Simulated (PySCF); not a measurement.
Isomers of C7H13ClO.

All values: PBE0/pcSseg-1 (PySCF) at GFN2-xTB geometries, gas phase, one conformer each.

Task: Rank by dipole moment, highest first.
A. `[Cl:1][CH2:2][C@H:3]1[CH2:4][CH2:5][CH2:6][CH2:7][CH2:8][O:9]1` with Cl1–C2–C3–C4 171°, C2–C3–C4–C5 -169°, C3–C4–C5–C6 -54°, C4–C5–C6–C7 73°, C5–C6–C7–C8 -85°
B. `[CH3:1][CH2:2][CH2:3][C@@H:4]([CH2:5][CH3:6])[C:7](=[O:8])[Cl:9]` with C1–C2–C3–C4 -177°, C2–C3–C4–C5 175°, C3–C4–C5–C6 -175°, C3–C4–C7–O8 -61°
C. `[CH3:1][CH:2]([CH3:3])[C@@H:4]([CH3:5])[CH2:6][C:7](=[O:8])[Cl:9]` with C1–C2–C4–C5 -74°, C2–C4–C6–C7 163°, C4–C6–C7–O8 -11°

Result: C (3.19 D), B (3.02 D), A (2.73 D).

All values together:

| SMILES | μ (D) | HOMO (eV) | LUMO (eV) | lowest IAO charge (e) | highest IAO charge (e) | lowest Hirshfeld charge (e) | highest Hirshfeld charge (e) |
| --- | --- | --- | --- | --- | --- | --- | --- |
| ClC[C@H]1CCCCCO1 | 2.73 | -7.33 | 1.08 | -0.406 (O) | +0.169 (H) | -0.136 (O) | +0.049 (H) |
| CC(C)[C@@H](C)CC(=O)Cl | 3.19 | -8.52 | -0.96 | -0.421 (C) | +0.380 (C) | -0.185 (O) | +0.196 (C) |
| CCCC(C)(C)C(=O)Cl | 3.06 | -8.29 | -0.89 | -0.415 (C) | +0.364 (C) | -0.189 (O) | +0.195 (C) |
| CC(C)C[C@H](C)C(=O)Cl | 3.01 | -8.32 | -0.92 | -0.420 (C) | +0.367 (C) | -0.201 (O) | +0.193 (C) |
| CCC[C@@H](CC)C(=O)Cl | 3.02 | -8.40 | -1.00 | -0.421 (C) | +0.368 (C) | -0.193 (O) | +0.196 (C) |
| CC[C@@H](C)[C@@H](C)C(=O)Cl | 3.00 | -8.26 | -1.01 | -0.425 (C) | +0.373 (C) | -0.174 (O) | +0.200 (C) |

Conformers: `[Cl:1][CH2:2][C@H:3]1[CH2:4][CH2:5][CH2:6][CH2:7][CH2:8][O:9]1` with Cl1–C2–C3–C4 171°, C2–C3–C4–C5 -169°, C3–C4–C5–C6 -54°, C4–C5–C6–C7 73°, C5–C6–C7–C8 -85°; `[CH3:1][CH:2]([CH3:3])[C@@H:4]([CH3:5])[CH2:6][C:7](=[O:8])[Cl:9]` with C1–C2–C4–C5 -74°, C2–C4–C6–C7 163°, C4–C6–C7–O8 -11°; `[CH3:1][CH2:2][CH2:3][C:4]([CH3:5])([CH3:6])[C:7](=[O:8])[Cl:9]` with C1–C2–C3–C4 176°, C2–C3–C4–C5 63°, C3–C4–C7–O8 123°; `[CH3:1][CH:2]([CH3:3])[CH2:4][C@H:5]([CH3:6])[C:7](=[O:8])[Cl:9]` with C1–C2–C4–C5 -173°, C2–C4–C5–C6 178°, C4–C5–C7–O8 -123°; `[CH3:1][CH2:2][CH2:3][C@@H:4]([CH2:5][CH3:6])[C:7](=[O:8])[Cl:9]` with C1–C2–C3–C4 -177°, C2–C3–C4–C5 175°, C3–C4–C5–C6 -175°, C3–C4–C7–O8 -61°; `[CH3:1][CH2:2][C@@H:3]([CH3:4])[C@@H:5]([CH3:6])[C:7](=[O:8])[Cl:9]` with C1–C2–C3–C4 174°, C2–C3–C5–C6 -178°, C3–C5–C7–O8 -31°.

Run times: 6 timed runs behind this (PBE0/pcSseg-1 NMR shielding; inputs of 22 atoms) took 46 s to 2.6 min of wall time each (median 1.7 min), on one thread of Arm Neoverse V1 (where recorded). Some hosts were shared with other jobs.
